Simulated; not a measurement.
Consider the redistribution: `N[CH](O)[Zn][OH]` + `C[O][GeH3]` → `C[O][Zn][OH]` + `N[CH](O)[GeH3]`.

Computed with an electronic-structure code on PBE0-D4/def2-TZVP structures; ΔE is electronic, products minus reactants. CCSD(T)/CBS adds triple-zeta CCSD(T) − MP2 to the extrapolated MP2 energy (def2 sets, frozen cores). Functionals use def2-TZVPP. For Ge outer-core shells are correlated without core-valence functions, which leaves a few kJ/mol of doubt a bond. Scalar relativity is left out up to krypton. One conformer a species, not always the lowest.

| level | ΔE (kcal/mol) |
| --- | --- |
| PBE-D4 | 2.3 |
| ωB97X-V | 1.1 |
| B2PLYP | 1.4 |
| r2SCAN | 1.5 |
| SCS-MP2/def2-TZVPP | 0.6 |
| CCSD(T)/def2-TZVPP | 0.3 |
| SCS-MP2/def2-QZVPP | 0.0 |
| MP2/CBS(def2) | -0.2 |

(1) What does CCSD(T)/CBS give? (An estimate is asked.)

Largest T1 diagnostic among the species: 0.017.

Answers

(1) The calculation gave: -0.5 kcal/mol. The listed levels differ from it by 2.8, 1.6, 1.9, 2.0, 1.1, 0.8, 0.5, 0.3 kcal/mol.

From PBE to PBE0 (25 % exact exchange), in def2-TZVPP and without D4, ΔE moves by −1.0 kcal/mol.

CCSD(T)/CBS has its own doubt, a few kJ/mol and more with outer-core shells, so smaller differences from it don't rank the levels.

Wall-clock times of runs on species here (8 to 11 atoms): PBE-D4/def2-TZVPP single point (4 runs), 1.5 to 2.9 s each; CCSD(T)/def2-TZVPP single point (2 runs), 28 s to 3.1 min each. They ran on 2 to 4 threads of Arm Neoverse V1 (where recorded). Some hosts were shared, and the program was a development build.
